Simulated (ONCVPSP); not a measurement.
**Building the ONCV potential for Nd (Z = 60) (LDA (Perdew-Wang 92), scalar-relativistic).**

ONCVPSP 4.0.1 was run on this input:

```
# ATOM AND REFERENCE CONFIGURATION
# atsym  z   nc   nv     iexc    psfile
  Nd 60.00    9    3  -001012      upf
#
#   n    l    f
    1    0    2.00
    2    0    2.00
    2    1    6.00
    3    0    2.00
    3    1    6.00
    3    2   10.00
    4    0    2.00
    4    1    6.00
    4    2   10.00
    4    3    3.00
    5    0    2.00
    5    1    6.00
#
# PSEUDOPOTENTIAL AND OPTIMIZATION
# lmax
    3
#
#   l,   rc,      ep,       ncon, nbas, qcut
    0    2.25    0.00    4    8    6.80
    1    2.15    0.00    4    8    8.00
    2    1.90    0.25    5    9    5.10
    3    1.05    0.00    4    8   19.30
#
# LOCAL POTENTIAL
# lloc, lpopt,  rc(5),   dvloc0
    4    5    0.90    6.00
#
# VANDERBILT-KLEINMAN-BYLANDER PROJECTORs
# l, nproj, debl
    0    2    1.20
    1    2    1.70
    2    3    2.80
    3    1    2.90
#
# MODEL CORE CHARGE
# icmod, fcfact, rcfact
    3    1.50    1.10
#
# LOG DERIVATIVE ANALYSIS
# epsh1, epsh2, depsh
   -4.00    5.00    0.02
#
# OUTPUT GRID
# rlmax, drl
    6.00    0.01
#
# TEST CONFIGURATIONS
# ncnf
    4
# nvcnf
#   n    l    f
    4
    4    3    4.00
    5    0    2.00
    5    1    6.00
    6    0    2.00
#
    4
    4    3    4.00
    5    0    2.00
    5    1    6.00
    6    0    1.00
#
    3
    4    3    4.00
    5    0    2.00
    5    1    6.00
#
    4
    4    3    4.00
    5    0    2.00
    5    1    6.00
    5    2    1.00
#
```

Command:

```bash
oncvpsp.x < Nd.dat > Nd.out
```

The program printed (shortened: citation, most of the input echo, consistency checks and plot data are left out):

```
ONCVPSP  (Optimized Norm-Conservinng Vanderbilt PSeudopotential)
scalar-relativistic version 4.0.1

#   n    l    f        energy (Ha)
    1    0    2.00    -1.5945805E+03
    2    0    2.00    -2.5890551E+02
    2    1    6.00    -2.3167111E+02
    3    0    2.00    -5.7067255E+01
    3    1    6.00    -4.8478240E+01
    3    2   10.00    -3.6531987E+01
    4    0    2.00    -1.2242606E+01
    4    1    6.00    -9.4217580E+00
    4    2   10.00    -5.4090373E+00
    4    3    3.00    -1.1435640E+00
    5    0    2.00    -2.4874080E+00
    5    1    6.00    -1.7727318E+00

Reference configufation results
  iterations    23
  all-electron total energy (Ha)   -9.61563744D+03

Begin loop to  construct optimized pseudo wave functions
and semi-local pseudopoentials for all angular momenta

WARNING wellstate: moderately localized bound state found for n= 6 l=  0
WARNING scattering state with energy  0.05000000
WARNING will be used for the first projector

   Wellstate for l =  0  n =  7
     eigenvalue =   0.0500
     asymptotic potential =   0.5500
     half-point radius =  3.8854

Calculating optimized projector #   1

 for l=   0

    Fraction of norm inside rc  0.944978
    Optimizing pswf for qcut=   6.80 a_B^-1,  ecut=  23.11 Ha
    Residual kinetic energy error=  2.23D-08 Ha

    Energy error per electron        Cutoff
         Ha          eV             Ha
         0.01000     0.27211       10.01
         0.00100     0.02721       13.20
         0.00010     0.00272       15.85
         0.00001     0.00027       18.14

Calculating optimized projector #   2

 for l=   0

    Fraction of norm inside rc  0.082032
    Optimizing pswf for qcut=   6.80 a_B^-1,  ecut=  23.11 Ha
    Residual kinetic energy error=  3.87D-08 Ha

    Energy error per electron        Cutoff
         Ha          eV             Ha
         0.01000     0.27211        9.09
         0.00100     0.02721       13.02
         0.00010     0.00272       16.05
         0.00001     0.00027       18.55

WARNING wellstate: negative energy specified for n= 6 l=  1
WARNING scattering state with energy  0.25000000
WARNING will be used for the first projector

   Wellstate for l =  1  n =  7
     eigenvalue =   0.2500
     asymptotic potential =   0.7500
     half-point radius =  4.2315

Calculating optimized projector #   1

 for l=   1

    Fraction of norm inside rc  0.833400
    Optimizing pswf for qcut=   8.00 a_B^-1,  ecut=  31.99 Ha
    Residual kinetic energy error=  1.14D-08 Ha

    Energy error per electron        Cutoff
         Ha          eV             Ha
         0.01000     0.27211       11.51
         0.00100     0.02721       16.44
         0.00010     0.00272       20.29
         0.00001     0.00027       23.44

Calculating optimized projector #   2

 for l=   1

    Fraction of norm inside rc  0.063171
    Optimizing pswf for qcut=   8.00 a_B^-1,  ecut=  31.99 Ha
    Residual kinetic energy error=  6.03D-09 Ha

    Energy error per electron        Cutoff
         Ha          eV             Ha
         0.01000     0.27211        9.16
         0.00100     0.02721       15.81
         0.00010     0.00272       20.28
         0.00001     0.00027       23.90

WARNING wellstate: moderately localized bound state found for n= 5 l=  2
WARNING scattering state with energy  0.05000000
WARNING will be used for the first projector

   Wellstate for l =  2  n =  6
     eigenvalue =   0.0500
     asymptotic potential =   0.5500
     half-point radius =  3.1925

   Wellstate for l =  2  n =  8
     eigenvalue =   2.8500
     asymptotic potential =   3.3500
     half-point radius =  3.7441

   Wellstate for l =  2  n =  9
     eigenvalue =   5.6500
     asymptotic potential =   6.1500
     half-point radius =  3.5340

Calculating optimized projector #   1

 for l=   2

    Fraction of norm inside rc  0.121990
    Optimizing pswf for qcut=   5.09 a_B^-1,  ecut=  12.98 Ha
    Residual kinetic energy error=  1.17D-04 Ha

    Energy error per electron        Cutoff
         Ha          eV             Ha
         0.01000     0.27211        5.45
         0.00100     0.02721        7.25
         0.00010     0.00272       13.63
         0.00001     0.00027       62.04

Calculating optimized projector #   2

 for l=   2

    Fraction of norm inside rc  0.052428
    Optimizing pswf for qcut=   5.09 a_B^-1,  ecut=  12.98 Ha
    Residual kinetic energy error=  3.68D-04 Ha

    Energy error per electron        Cutoff
         Ha          eV             Ha
         0.01000     0.27211        7.82
         0.00100     0.02721        9.55
         0.00010     0.00272       45.57
         0.00001     0.00027      100.41

Calculating optimized projector #   3

 for l=   2

    Fraction of norm inside rc  0.054073
    Optimizing pswf for qcut=   5.09 a_B^-1,  ecut=  12.98 Ha
    Residual kinetic energy error=  5.77D-03 Ha

    Energy error per electron        Cutoff
         Ha          eV             Ha
         0.01000     0.27211       11.67
         0.00100     0.02721       50.76
         0.00010     0.00272      118.19
         0.00001     0.00027      131.76

Calculating optimized projector #   1

 for l=   3

    Fraction of norm inside rc  0.655930
    Optimizing pswf for qcut=  19.30 a_B^-1,  ecut= 186.17 Ha
    Residual kinetic energy error=  2.27D-08 Ha

    Energy error per electron        Cutoff
         Ha          eV             Ha
         0.01000     0.27211      111.76
         0.00100     0.02721      131.33
         0.00010     0.00272      147.32
         0.00001     0.00027      160.05

Construct Vanderbilt / Kleinmman-Bylander projectors

B matrix Hermiticity error, ll=   0
   1   2   -2.0297E-04

  Orthonormal projector coefficients  1.2994E+01  1.2338E+00

B matrix Hermiticity error, ll=   1
   1   2   -1.5196E-04

  Orthonormal projector coefficients  1.1254E+01  1.0520E+00

B matrix Hermiticity error, ll=   2
   1   2   -1.1274E-04
   1   3    1.6776E-04
   2   3    1.1193E-04

  Orthonormal projector coefficients  2.3702E+01  7.0838E+00  1.0303E+00

Model core correction analysis
  based on d2Exc/dn_idn_j

d2excae - all-electron derivatives

   -1.923735D-02   -1.322927D-02   -1.062940D-02
   -1.322901D-02   -2.417710D-02   -2.214354D-02
   -1.062915D-02   -2.214347D-02   -2.275732D-02

d2excps - pseudofunction derivatives with no core correction

   -6.964222D-02   -2.559841D-02   -1.680552D-02
   -2.560059D-02   -2.974546D-02   -2.617222D-02
   -1.680634D-02   -2.617229D-02   -2.599651D-02

rms 2nd derivative error    1.824818E-02

rmatch, rhocmatch    1.0677    5.9162

Teter function model core charge with specified parameters

d2excps - pseudofunction derivatives with core correction

   -5.800677D-02   -2.331522D-02   -1.576780D-02
   -2.331607D-02   -2.870234D-02   -2.556609D-02
   -1.576808D-02   -2.556611D-02   -2.562093D-02

rms 2nd derivative error    1.418709E-02

Pseudoatom total energy  -55.374372

Diagnostic tests using Vanderbilt-Kleinman-Bylander pseudopotentials
  1 or more projectors used as specified by nproj input data

   l    rcore       rmatch      e in        delta e   norm test  slope test

   0   2.2552591   2.3237336  -2.4874080   0.0000008   1.0001184   1.0001148
   0   2.2552591   2.3237336   0.0500000   0.0000170   1.0001522   1.0001522

   1   2.1627712   2.2284376  -1.7727318  -0.0000031   1.0000728   1.0000811
   1   2.1627712   2.2284376   0.2500000   0.0000132   1.0003937   1.0003937

   2   1.9074492   1.9653635   0.0500000   0.0000069   1.0001971   1.0001971
   2   1.9074492   1.9653635   2.8500000   0.0000642   1.0003415   1.0003415
   2   1.9074492   1.9653635   5.6500000   0.0002089   1.0004561   1.0004561

   3   1.0550010   1.0870332  -1.1435640   0.0000573   1.0000202   0.9999513

 Testing for bound ghosts
   n   l    E NL Schr. Eq   E Basis Diag.   E Cutoff

       0                      -10.028468     52.01  WARNING - GHOST(-)
   1   0       -2.487407       -2.487383     52.01

   2   1       -1.772735       -1.772727     64.89

   3   2       -0.892732       -0.890181    153.21

   4   3       -1.143507       -1.134206    265.75

 Testing for highly-localized positive-energy ghosts
       l    <radius>/rc     E Basis Diag.   E Cutoff

       1        0.208591        0.759609     64.89  WARNING - GHOST(+)

       2        0.699463        9.838282    153.21  WARNING - GHOST(+)

Test configuration 0

   n   l     f        eae           eps        diff
   1   0  2.0000-1594.58053919
   2   0  2.0000 -258.90550995
   2   1  6.0000 -231.67110501
   3   0  2.0000  -57.06725469
   3   1  6.0000  -48.47824049
   3   2 10.0000  -36.53198691
   4   0  2.0000  -12.24260628
   4   1  6.0000   -9.42175801
   4   2 10.0000   -5.40903728
   4   3  3.0000   -1.14356401   -1.14350669    5.73D-05
   5   0  2.0000   -2.48740798   -2.48740722    7.62D-07
   5   1  6.0000   -1.77273184   -1.77273497   -3.13D-06

    Total energies and differences
      AE_ref= -9.61563744D+03  AE_tst= -9.61563744D+03  dif=  0.00D+00
      PS_ref= -5.53743724D+01  PS_tst= -5.53743724D+01  dif=  9.95D-14
      PSP excitation error= -9.95D-14

Test configuration 1

psatom: WARNING lschvkbb convergence error n,l,iter=   4   3  52
ea(ii),et,emin,emax -7.852283E-02 -7.067055E-02 -7.067055E-02 -7.067055E-02
run_config: WARNING for fully non-local PS atom, stg. 2
 WARNING no output for configuration 2

Test configuration 2

   n   l     f        eae           eps        diff
   1   0  2.0000-1593.68742545
   2   0  2.0000 -257.99098976
   2   1  6.0000 -230.75990595
   3   0  2.0000  -56.12314027
   3   1  6.0000  -47.53486812
   3   2 10.0000  -35.59129905
   4   0  2.0000  -11.31919560
   4   1  6.0000   -8.50447306
   4   2 10.0000   -4.50305382
   4   3  4.0000   -0.29093320   -0.28448912    6.44D-03
   5   0  2.0000   -1.71341450   -1.71198884    1.43D-03
   5   1  6.0000   -1.03594565   -1.03920630   -3.26D-03
   6   0  1.0000   -0.31052310   -0.31059114   -6.80D-05

    Total energies and differences
      AE_ref= -9.61563744D+03  AE_tst= -9.61687757D+03  dif= -1.24D+00
      PS_ref= -5.53743724D+01  PS_tst= -5.66088048D+01  dif= -1.23D+00
      PSP excitation error= -5.70D-03

Test configuration 3

   n   l     f        eae           eps        diff
   1   0  2.0000-1593.94549930
   2   0  2.0000 -258.24734430
   2   1  6.0000 -231.01645148
   3   0  2.0000  -56.37742342
   3   1  6.0000  -47.78919238
   3   2 10.0000  -35.84581999
   4   0  2.0000  -11.57409428
   4   1  6.0000   -8.75962593
   4   2 10.0000   -4.75862864
   4   3  4.0000   -0.54603776   -0.53891528    7.12D-03
   5   0  2.0000   -1.97161252   -1.96968625    1.93D-03
   5   1  6.0000   -1.29185186   -1.29483993   -2.99D-03

    Total energies and differences
      AE_ref= -9.61563744D+03  AE_tst= -9.61647388D+03  dif= -8.36D-01
      PS_ref= -5.53743724D+01  PS_tst= -5.62049762D+01  dif= -8.31D-01
      PSP excitation error= -5.84D-03

Test configuration 4

   n   l     f        eae           eps        diff
   1   0  2.0000-1593.62566441
   2   0  2.0000 -257.92682137
   2   1  6.0000 -230.69577796
   3   0  2.0000  -56.06122199
   3   1  6.0000  -47.47291453
   3   2 10.0000  -35.52890512
   4   0  2.0000  -11.25647231
   4   1  6.0000   -8.44141017
   4   2 10.0000   -4.43925570
   4   3  4.0000   -0.22723426   -0.22178030    5.45D-03
   5   0  2.0000   -1.64647731   -1.64404062    2.44D-03
   5   1  6.0000   -0.97275281   -0.97446057   -1.71D-03
   5   2  1.0000   -0.23221670   -0.23410492   -1.89D-03

    Total energies and differences
      AE_ref= -9.61563744D+03  AE_tst= -9.61683698D+03  dif= -1.20D+00
      PS_ref= -5.53743724D+01  PS_tst= -5.65709365D+01  dif= -1.20D+00
      PSP excitation error= -2.98D-03
```

Note: ghosts flagged at negative energy: s at -272.9 eV; GHOST(+) flagged for p at 20.7 eV, d at 267.7 eV. A true bound ghost makes a file unfit for plane-wave use.

The run took about 6.7 s on one core of a shared server CPU.
